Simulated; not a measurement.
`[CH3][V]([NH2])(=[O])[F]` + HCl → `[NH2][V](=[O])([F])[Cl]` + CH₄ at 298.15 K and 1 bar (ligand exchange at a V–C bond).

Isolated molecules relaxed with PBE0-D4/def2-TZVP; ΔE leaves out vibrations. CCSD(T)/CBS adds triple-zeta CCSD(T) − MP2 to the extrapolated MP2 energy (def2 sets, frozen cores). This one scheme is used for every species. For V outer-core shells are correlated without core-valence functions, which leaves a few kJ/mol of doubt a bond. Scalar relativity is left out up to krypton. Each species was taken in one conformer, which may not be the lowest.

| species | CCSD(T)/CBS energy (Eh) | H − E (kJ/mol) | S (J/(mol·K)) |
| --- | --- | --- | --- |
| `[CH3][V]([NH2])(=[O])[F]` | -1214.29324 | 198.4 | 347.2 |
| HCl | -460.38127 | 26.6 | 186.8 |
| `[NH2][V](=[O])([F])[Cl]` | -1634.26730 | 107.3 | 338.7 |
| CH₄ | -40.46206 | 127.4 | 186.2 |

H − E and S are ideal-gas, rigid-rotor, harmonic terms from PBE0-D4/def2-TZVP, for one conformer and one mirror image of each species. 1 Eh = 2625.50 kJ/mol, R = 8.31446 J/(mol·K).

Question: By hand: ΔE, ΔH, ΔS and ΔG.

Answer: ΔE = (-1634.26730) + (-40.46206) − (-1214.29324) − (-460.38127) = -0.05485 Eh = -144.0 kJ/mol. Δ(H − E) = 107.3 + 127.4 − 198.4 − 26.6 = 9.7, so ΔH = -134.3 kJ/mol. ΔS = 338.7 + 186.2 − 347.2 − 186.8 = -9.1 J/(mol·K). ΔG = -134.3 − 298.15 × (-9.1)/1000 = -131.6 kJ/mol.

Question: By hand: the equilibrium constant, and the temperature at which ΔG would vanish if ΔH and ΔS stayed fixed.

Answer: log₁₀ K = −ΔG/(RT ln 10) = 23.1. ΔG = 0 at ΔH/ΔS = 14758 K, far beyond where these terms or the molecules hold.

The number of gas molecules stays the same, so ΔS is small and ΔH decides. A doubt of 5 kJ/mol in ΔE shifts log₁₀ K by 0.9 here. Other conformers and mirror images would add mixing entropy, several J/(mol·K) or more a flexible species. These are equilibria of isolated gas molecules and say nothing of rates. Largest T1 diagnostic: 0.032 (customary marks: 0.02 for closed shells, 0.045 for open ones).

Wall times of runs on species here (2 to 10 atoms): PBE0-D4/def2-TZVP relaxation (4 runs), 0.65 to 56 s each; PBE0-D4/def2-TZVP vibrational analysis (4 runs), 1.5 s to 4.2 min each. They ran on 2 to 4 threads of AMD EPYC 7571 or Arm Neoverse V1 (where recorded). Some hosts were shared, so the times are rough. The program was a development build.
